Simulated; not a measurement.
Hs7+, configuration [Rn] 5f(5/2: 6, 7/2: 7) 6d(3/2: 2, 5/2: 0) (not the ground configuration).

Calculated with a radial shooting solver on a logarithmic mesh with Libxc functionals: Dirac Kohn-Sham, PBE, spin-unpolarised, spherical densities, finite nucleus; Fermi nuclear charge, rms radius 5.97 fm (estimated from 0.836 A^(1/3) + 0.57 fm).

Energy parts (hartree):
part                        energy
total                  -42849.1669
kinetic                 58834.0630
electron-nucleus      -116152.2567
Hartree                 15118.2439
exchange-correlation     -649.2171

Orbitals (lengths in bohr, moments of r in powers of bohr; r(90%) holds 90 % of the orbital's charge):
orbital	occ.	eigenvalue (hartree)	r(90%)	<1/r>	small-component weight
1s1/2	2	-6378.595	0.0199	169.8	1.88e-01
2s1/2	2	-1275.937	0.0695	44.90	4.59e-02
2p1/2	2	-1241.065	0.0589	45.29	4.64e-02
2p3/2	4	-916.5030	0.0759	27.52	3.59e-02
3s1/2	2	-340.7127	0.169	15.89	1.61e-02
3p1/2	2	-323.8542	0.161	15.89	1.61e-02
3p3/2	4	-246.0487	0.193	11.16	1.30e-02
3d3/2	4	-219.5962	0.171	11.06	1.29e-02
3d5/2	6	-205.6950	0.179	10.30	1.22e-02
4s1/2	2	-97.61987	0.351	6.784	6.19e-03
4p1/2	2	-89.48190	0.349	6.698	6.11e-03
4p3/2	4	-67.64555	0.407	5.087	4.92e-03
4d3/2	4	-54.92890	0.405	4.918	4.69e-03
4d5/2	6	-51.26685	0.420	4.648	4.43e-03
4f5/2	6	-34.54218	0.405	4.428	4.08e-03
4f7/2	8	-33.48172	0.412	4.327	3.98e-03
5s1/2	2	-26.83588	0.687	3.121	2.28e-03
5p1/2	2	-23.28261	0.706	3.016	2.18e-03
5p3/2	4	-17.21629	0.824	2.392	1.70e-03
5d3/2	4	-12.02343	0.895	2.185	1.47e-03
5d5/2	6	-11.14291	0.932	2.075	1.37e-03
5f5/2	6	-5.12116	1.17	1.682	9.46e-04
5f7/2	7	-4.94871	1.20	1.640	9.09e-04
6s1/2	2	-7.19351	1.42	1.376	6.53e-04
6p1/2	2	-5.96012	1.53	1.270	5.70e-04
6p3/2	4	-4.71483	1.81	1.023	4.13e-04
6d3/2	2	-3.20771	2.21	0.8331	2.82e-04
6d5/2	0	-3.07593	2.29	0.7964	2.63e-04

The highest occupied level is 6d3/2 at -87.286 eV. Summed over all electrons, <r^2> = 36.92 bohr^2, which gives a Langevin (diamagnetic) susceptibility term of -29.2 x 10^-6 cm^3/mol.

The run behind this needed 0.22 s of wall time on one thread (processor not recorded).
